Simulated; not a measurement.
```yaml
crystal:
  periodic: [false, false, false]
  atoms:
    - {symbol: Ti, position_ang: [-0.140778, 0.210174, -0.300047]}
    - {symbol: O, position_ang: [1.528131, 0.543535, -0.801920]}
    - {symbol: C, position_ang: [2.922019, 0.499654, -0.831143]}
    - {symbol: O, position_ang: [-1.301997, 0.935662, -1.449847]}
    - {symbol: C, position_ang: [-1.476900, 1.683571, -2.616828]}
    - {symbol: O, position_ang: [-0.408751, -1.588130, -0.128189]}
    - {symbol: Si, position_ang: [-0.772402, -2.576415, 1.176146]}
    - {symbol: O, position_ang: [-0.894696, -1.627687, 2.555668]}
    - {symbol: Si, position_ang: [-0.796144, 0.023767, 2.843456]}
    - {symbol: O, position_ang: [-0.433148, 0.801168, 1.404132]}
    - {symbol: H, position_ang: [3.309653, 1.036318, -1.725850]}
    - {symbol: H, position_ang: [3.288599, -0.550892, -0.873709]}
    - {symbol: H, position_ang: [3.355288, 0.982208, 0.073910]}
    - {symbol: H, position_ang: [-2.046265, 2.616164, -2.402408]}
    - {symbol: H, position_ang: [-2.052619, 1.101636, -3.371623]}
    - {symbol: H, position_ang: [-0.501434, 1.971371, -3.073056]}
    - {symbol: H, position_ang: [0.328789, -3.575821, 1.377037]}
    - {symbol: H, position_ang: [-2.087201, -3.259358, 0.940668]}
    - {symbol: H, position_ang: [-2.118677, 0.505781, 3.362803]}
    - {symbol: H, position_ang: [0.298533, 0.267284, 3.840809]}
basis:
  gaussian: {orbitals: 6-31G}
total_charge: 1
magnetization: {spin_polarized: true, initial_magnetization: 1}
hamiltonian: {xc: {name: B2PLYP}}
scf: {lower_state_search: full}
```

```sh
$ dft run in.yaml --threads 2 --pin off --events-out ev --progress --plain --max-ram 22528MiB --backend cuda --devices 0, --max-vram 18GiB
```

Output, abridged:

```
Functional definition: B2PLYP
1633 factors; integrals over basis functions are off by at most 1.9e-4 eV
mean field evaluation 1: about -51267.0905 eV, gradient 8.3e1 eV
mean field evaluation 2: about -51267.0794 eV, gradient 8.3e1 eV
mean field evaluation 4: about -51285.3260 eV, gradient 4.6e1 eV
mean field evaluation 8: about -51294.3317 eV, gradient 1.4e0 eV
mean field evaluation 16: about -51294.5787 eV, gradient 1.7e-1 eV
mean field evaluation 32: about -51294.6475 eV, gradient 1.3e-4 eV
mean field evaluation 64: about -51294.6392 eV, gradient 2.6e-1 eV
mean field evaluation 96: about -51264.0555 eV, gradient 7.6e1 eV
mean field evaluation 128: about -51220.9752 eV, gradient 1.2e2 eV
mean field evaluation 160: about -51294.6465 eV, gradient 2.3e-2 eV
mean field evaluation 192: about -51294.6301 eV, gradient 4.4e-1 eV
mean field evaluation 224: about -51294.6472 eV, gradient 5.8e-3 eV
mean field evaluation 256: about -51294.4064 eV, gradient 7.8e-2 eV
mean field evaluation 288: about -51294.6472 eV, gradient 6.7e-2 eV
mean field evaluation 320: about -51294.6474 eV, gradient 8.8e-3 eV
mean field evaluation 352: about -51294.6464 eV, gradient 1.4e-2 eV
mean field evaluation 384: about -51294.6473 eV, gradient 7.6e-2 eV
mean field -51294.64747381 eV, -1885.0435259017 hartree, gradient 2.2e-6 eV, S^2 0.773757; 16 other end points of the search recorded, 0 dependent functions left out
22 core orbitals not correlated: weight in the atoms' cores, before any rotation towards them, 1.000 or more for the frozen orbitals, at most 0.000 for the correlated occupied ones
reference -51294.64772741 eV, -1885.0435352213 hartree; 34, 33 occupied and 82, 83 virtual orbitals, 1633 factors
second order -41.98776008 eV of doubles, -0.00000000 eV of singles
Total energy: -51305.98442263 eV, -1885.4601510864 hartree
```

Run time 29 s (2 threads of AMD EPYC 7R13 on a shared host and a share (18 GiB) of an NVIDIA H100 80GB HBM3), peak host memory 0.96 GiB.

The 6-31G sets use Cartesian d functions. Correlated methods freeze 22 core orbitals; core or outer-core shells of Ti are correlated, in sets that lack core-valence functions.
